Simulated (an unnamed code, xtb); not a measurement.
# Relative energy of two isomers of C3H5FGeN2

Structure X: `Fc1n[nH]c[c]1[GeH3]`, a singlet. Structure Y: `Fc1c[c]([GeH3])[nH]n1`, a singlet. Both are isolated molecules in the gas phase, relaxed with PBE0-D3(BJ)/def2-SVP.

Runs give these differences E(Y) − E(X): GFN2-xTB +0.90 kcal/mol; HF/STO-3G +0.13 kcal/mol (at GFN2-xTB geometries); r2SCAN-D4/def2-SVP +1.30 kcal/mol (at GFN2-xTB geometries).

Estimate E(Y) − E(X) at the level CCSD(T)/def2-SVP + ΔMP2/def2-TZVPP.

Calculated at CCSD(T)/def2-SVP + ΔMP2/def2-TZVPP: E(Y) − E(X) = +1.64 kcal/mol, so structure X lies lower.

Level by level:

| level | geometry | E(Y) − E(X) (kcal/mol) | departure from the last row (kcal/mol) | job, with rough time for the two |
| --- | --- | --- | --- | --- |
| GFN2-xTB | GFN2-xTB | +0.90 | −0.74 | optimisation |
| HF/STO-3G | GFN2-xTB | +0.13 | −1.52 | single point, 6.9 s |
| r2SCAN-D4/def2-SVP | GFN2-xTB | +1.30 | −0.35 | single point, 23 s |
| PBE0-D3(BJ)/def2-SVP | PBE0-D3(BJ)/def2-SVP | +1.79 | +0.15 | optimisation, 6.4 min |
| HF/def2-SVP | PBE0-D3(BJ)/def2-SVP | +3.02 | +1.38 | part of the CCSD(T) run |
| MP2/def2-SVP | PBE0-D3(BJ)/def2-SVP | +2.04 | +0.40 | part of the CCSD(T) run |
| CCSD(T)/def2-SVP | PBE0-D3(BJ)/def2-SVP | +2.37 | +0.72 | single point |
| CCSD(T)/def2-SVP + ΔMP2/def2-TZVPP | PBE0-D3(BJ)/def2-SVP | +1.64 |  | single point, 4.2 min |

As drawn, both hold the same kinds of bond in the same numbers.

HF/STO-3G finds them nearly level. The largest departure from CCSD(T)/def2-SVP + ΔMP2/def2-TZVPP is that of HF/STO-3G, 1.52 kcal/mol. The last row adds to CCSD(T) the change of the MP2 difference between the two basis sets, here −0.72 kcal/mol.

With thermal terms from frequencies at re-optimised GFN2-xTB minima (ideal gas, soft modes damped towards free rotors, one conformer each, 298.15 K, 1 atm): on the last row, ΔE + ΔZPE = +1.52, ΔH = +1.54, ΔG = +1.57 kcal/mol.

The correlated steps freeze 15 core orbitals; the filled d shell of Ge is correlated, in a basis made for valence electrons. Run with the unnamed code, xtb 6.7.1; the last row on 2 threads of Intel(R) Xeon(R) Processor @ 2.50GHz (Skylake/Cascade Lake) on a shared host.
